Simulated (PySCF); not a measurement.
# What settings do to a single point of [TaO2(OH)2]−

The sound run of [TaO2(OH)2]− (singlet) uses PySCF 2.14.0, RKS B3LYP, Ta def2-SVP with ECP60, O def2-SVP, H def2-SVP; non-relativistic Hamiltonian with scalar-relativistic core potentials where named; density fitting; no spin-orbit coupling, grid (50, 194), threshold 1e-8 Eh and 55 cycles, at the relaxed geometry:

```xyz
7

Ta   -0.0310   -0.0488    0.2311
O     1.3571    0.0736    1.3489
O     0.0449    1.2339   -1.0102
O    -1.7395    0.1666    1.2419
H    -2.3816    0.7960    0.8942
O     0.0438   -1.8408   -0.6455
H     0.6897   -2.4698   -0.3029
```

There Ta1 has a Mulliken charge of 0.68 e and the dipole about the centre of mass is 3.13 D. Each run below changes one thing and starts from free metal ions and neutral atoms unless it says otherwise; with 55 cycles, smearing, a level shift and second-order steps follow where DIIS fails, and their cycles count. Energy shifts count from the sound run.

```csv
change,outcome,cycles,energy shift (eV),largest force component (eV/Å),charge on Ta1 (e),dipole about the centre of mass (D)
cycle limit 3,not converged,3,–,–,–,–
start from a density of up to 30 smeared cycles (not counted),converged,8,0.0000,0.02,0.68,3.13
"grid (99, 590)",converged,10,-0.0022,0.02,0.68,3.13
```

Task: One further run converged with energy shift (eV) 0.68, largest force component (eV/Å) 2.89, charge on Ta1 (e) 0.76, dipole about the centre of mass (D) 3.12. Which change was it?
A. threshold 0.001
B. spin (2S) set to 3, limit 59 cycles
C. all coordinates × 1.05

Result: C.

Task: And the other changes listed?

Result: 
```
                             change    outcome  cycles  energy shift (eV)  largest force component (eV/Å)  charge on Ta1 (e)  dipole about the centre of mass (D)
                    threshold 0.001  converged       6             0.0024                            0.08               0.67                                 3.04
spin (2S) set to 3, limit 59 cycles    refused       –                  –                               –                  –                                    –
```

Forces carry noise of the integration grid, about 0.01 to 0.03 eV/Å.

Time and hardware: 7 of the runs behind this (PySCF; inputs of 7 atoms; 1 unconverged or failed) lasted 0.8 s to 1.9 min of wall time each (median 3.7 s), on 2 threads of Arm Neoverse V1. The hosts were shared with other jobs.
